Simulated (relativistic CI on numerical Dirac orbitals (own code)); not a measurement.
Calculated at this level of theory: Dirac-Coulomb-Breit CI, orbitals from a KLI potential per configuration, model QED, unscaled Slater integrals (own radial code, finite nucleus).

CI space (outside the closed core [Ne]): 3s, 3p, 3d, 4s, 4p, 4d, 4f, 5s, 5p, 5d, 5f, 5g, 6s, 6p, 6d, 7s, 7p. Levels of other configurations are missing.

At this charge energies of transitions that change n are usually good to better than 1 %, and those within a shell (Δn = 0) to a few per cent.

Outline of the computed level scheme of Rg CI. Lowest level of each configuration: 3s 2S_1/2 at 0.0 eV; 3p 2P°_1/2 at 301.5 eV; 3d 2D_3/2 at 3536.2 eV; 4s 2S_1/2 at 9293.3 eV; 4p 2P°_1/2 at 9413.9 eV; 4d 2D_3/2 at 10721.4 eV; 4f 2F°_5/2 at 11006.8 eV; 5s 2S_1/2 at 13338.3 eV; 5p 2P°_1/2 at 13397.4 eV.

Some strong electric-dipole decays among the lowest 15 levels: 4f 2F°_5/2 → 3d 2D_3/2 (1.5e+15 s⁻¹); 4f 2F°_7/2 → 3d 2D_5/2 (1.5e+15 s⁻¹); 4d 2D_5/2 → 3p 2P°_3/2 (7.1e+14 s⁻¹); 4p 2P°_1/2 → 3s 2S_1/2 (5.3e+14 s⁻¹); 4s 2S_1/2 → 3p 2P°_3/2 (4.8e+14 s⁻¹); 4d 2D_3/2 → 3p 2P°_1/2 (3.8e+14 s⁻¹); 5p 2P°_1/2 → 3s 2S_1/2 (2.8e+14 s⁻¹); 5s 2S_1/2 → 3p 2P°_3/2 (2.0e+14 s⁻¹).

Cost: the run behind this needed 1.6 s (wall time) on one thread (processor not recorded).
